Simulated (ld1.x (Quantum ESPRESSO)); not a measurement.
## Eu (Z = 63): PAW pseudisation with PBE, scalar-relativistic reference atom.

Input for ld1.x (Quantum ESPRESSO) 7.5:

```
&input
   title='Eu', zed=63., rel=1, dft='PBE', iswitch=3,
   config='[Xe] 4f7 5d0 6s2 6p0',
   nld=3, rlderiv=3.65, eminld=-5.0, emaxld=5.0, deld=0.02
 /
 &inputp
   pseudotype=3, lpaw=.true., tm=.true., lloc=-1, rcloc=2.20,
   nlcc=.false.,
   which_augfun='PSQ', rmatch_augfun=1.95,
   file_pseudopw='Eu.UPF', file_wfcaegen='ae.wfc', file_wfcncgen='nc.wfc', file_beta='beta', file_chi='chi', file_wfcusgen='us.wfc'
 /
6
5S  1  0   2.00   0.00  1.75  2.10  0.0
6S  2  0   2.00   0.00  1.75  2.10  0.0
5P  2  1   6.00   0.00  2.15  2.60  0.0
6P  3  1   0.00   0.00  2.15  2.60  0.0
5D  3  2   0.00   0.00  2.55  3.35  0.0
5D  3  2   0.00   0.45  2.55  3.35  0.0
 &test
   configts(1)='5s2 5p6 5d0 6s2 6p0'
 /
```

Command:

```bash
ld1.x < Eu.in > Eu.out
```

The program printed (shortened: banner, matrices, multipoles, cross overlaps and the repeated all-electron block are left out):

```
[... start of the log left out ...]
     s(6S/6S) =  1.000000  <r> =   4.2666  <r2> =   20.7166  r(max) =   3.6034
     s(6P/6P) =  1.000000  <r> =   6.0331  <r2> =   41.9713  r(max) =   4.9252

     ------------------------ End of All-electron run ------------------------

     --------------------- Generating PAW atomic setup --------------------

      Generating local potential from pseudized AE potential:
      Matching radius rcloc =   2.2000

      Local pseudo, rcloc= 2.186 Estimated cut-off energy=     5.25 Ry

      Computing core charge for PAW:

       r > 1.06 : true rho core
       r < 1.06 : rho core = a sin(br)/r    a=  18.27  b=   2.50

      Integrated core pseudo-charge :  11.32
      Wfc-us  5S rcutus= 2.079  Estimated cut-off energy=    12.53 Ry
      Wfc-us  6S rcutus= 2.079  Estimated cut-off energy=    24.72 Ry
      Wfc-us  5P rcutus= 2.604  Estimated cut-off energy=    12.60 Ry
      Wfc-us  6P rcutus= 2.604  Estimated cut-off energy=    23.29 Ry
      Wfc-us  5D rcutus= 3.343  Estimated cut-off energy=    10.18 Ry
      Wfc-us  5D rcutus= 3.343  Estimated cut-off energy=    15.55 Ry

     Required augmentation: PSQ   radius:    1.950000

     Q pseudized with Bessel functions
     Expected ecutrho=     101.7816 due to l1=  2   l2=  2

 %%%%%%%%%%%%%%%%%%%%%%%%%%%%%%%%%%%%%%%%%%%%%%%%%%%%%%%%%%%%%%%%%%%%%%%%%%%%%%
     Error in routine new_paw_hamiltonian (1):
     negative rho
 %%%%%%%%%%%%%%%%%%%%%%%%%%%%%%%%%%%%%%%%%%%%%%%%%%%%%%%%%%%%%%%%%%%%%%%%%%%%%%

     stopping ...
```

The run stopped because the spherical valence density built from the smooth waves and the augmentation charge turned negative at some radius.

The run took about 0.18 s on one core of a shared server CPU.
